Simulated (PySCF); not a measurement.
Species: C6H6BF2N.
Atom-mapped SMILES: `[NH2:1][c:2]1[cH:3][cH:4][cH:5][cH:6][c:7]1[B:8]([F:9])[F:10]` (hydrogens: H11, H12 on N1; H13 on C3; H14 on C4; H15 on C5; H16 on C6)

Torsions of this conformer, `[NH2:1][c:2]1[cH:3][cH:4][cH:5][cH:6][c:7]1[B:8]([F:9])[F:10]`: C6–C7–B8–F9 179°, H–N1–C2–C3 -5°, H–N1–C2–C3 -176°.

The closed-shell ground state was solved at several levels (PySCF, density fitting, gas phase, non-relativistic). Geometry: PBE0-D3(BJ)/def2-SVP; no solvent, vibrations or thermal averaging.

```tsv
level	basis functions	HOMO (eV)	LUMO (eV)	gap (eV)	dipole (D)
B3LYP/pcJ-1	330	-5.90	-1.35	4.55	2.73
HF/pcSseg-1	200	-8.13	2.29	10.42	2.78
CAM-B3LYP/def2-SVPD	254	-7.35	-0.23	7.12	2.67
```

(1) What might PBE0/pcSseg-1 (200 basis functions) give for the same quantities?

(2) Over all these levels, which gives the widest orbital gap and which the narrowest?

(3) How far do the dipole and the HOMO energy spread over the levels?

Answers

(1) HOMO -6.14 eV, LUMO -1.20 eV, gap 4.94 eV, dipole 2.72 D.

(2) HF/pcSseg-1 (Hartree–Fock, all exact exchange) has the widest, 10.42 eV, and B3LYP/pcJ-1 (global hybrid, 20 % exact exchange) the narrowest, 4.55 eV. Functional and basis both differ between the two, so the spread mixes both effects. The HOMO need not be the same orbital at Hartree–Fock and at DFT levels.

(3) The dipole runs from 2.67 to 2.78 D (mean 2.73 D) and the HOMO from -8.13 to -5.90 eV.

Wall-clock times with 16 atoms in the input: HF/pcSseg-1 NMR shielding, 14 s; PBE0/pcSseg-1 NMR shielding, 38 s; B3LYP/pcJ-1 indirect spin-spin coupling, 1.8 min; TDDFT CAM-B3LYP/def2-SVPD, 3 min. They ran on one thread of Arm Neoverse V2. The times give a sense of scale, and aren't a controlled comparison. The hosts were shared with other jobs.
